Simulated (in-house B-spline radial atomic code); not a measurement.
# Ionising the berkelium ion Bk⁺ with different functionals

Computed with an all-electron radial atomic-structure program (B-spline basis): scalar-relativistic (spin-free X2C) Hamiltonian, Fermi nucleus of rms radius 5.81532 fm, spin-polarised at highest spin, spherical fractional occupations for the functionals, and exact exchange of hybrids averaged over the configuration. The ionisation energy is the difference of two self-consistent energies, [Rn] 5f9 7s1 → [Rn] 5f9, without Breit or QED terms; ε is the level of the shell that loses the electron (its least bound occupied spin orbital). There is no spin-orbit coupling in this Hamiltonian.

| method | rung | ΔSCF (eV) | -ε(7s) (eV) |
| --- | --- | --- | --- |
| PBE0 | global hybrid | 12.17 | 10.12 |
| B3LYP | global hybrid | 12.40 | 10.11 |
| TPSSh | global hybrid | 12.02 | 9.64 |
| BHandHLYP | global hybrid | ? | ? |
| r2SCAN0 | global hybrid | 12.03 | 10.24 |
| B97-1 | global hybrid | ? | ? |
| HSE06 | range-separated hybrid | 12.21 | 9.83 |
| wB97X | range-separated hybrid | 11.70 | 11.64 |
| CAM-B3LYP | range-separated hybrid | 12.30 | 11.17 |
| LC-wPBE | range-separated hybrid | 11.91 | 11.97 |

Task: What does B97-1 give?

Result: ΔSCF 11.90 eV, and -ε(7s) = 9.72 eV.

Task: What does BHandHLYP give?

Result: ΔSCF 12.02 eV, and -ε(7s) = 10.58 eV.

Task: Among the functionals, which spreads more, the ΔSCF values or the orbital energies?

Result: The orbital energies: ΔSCF values span about 0.70 eV and the orbital energies 2.33 eV.

Task: How do they compare with the NIST value?

Result: NIST lists 11.9 eV ± 0.4 (semi-empirical, ground level to ground level). Errors run from -0.20 to +0.50 eV; all lie within about twice that uncertainty, so the table can't rank the methods.

Cost: 10 timed runs behind this took 1.6 to 14 s of wall time each (median 2.1 s), on one thread (processor not recorded).
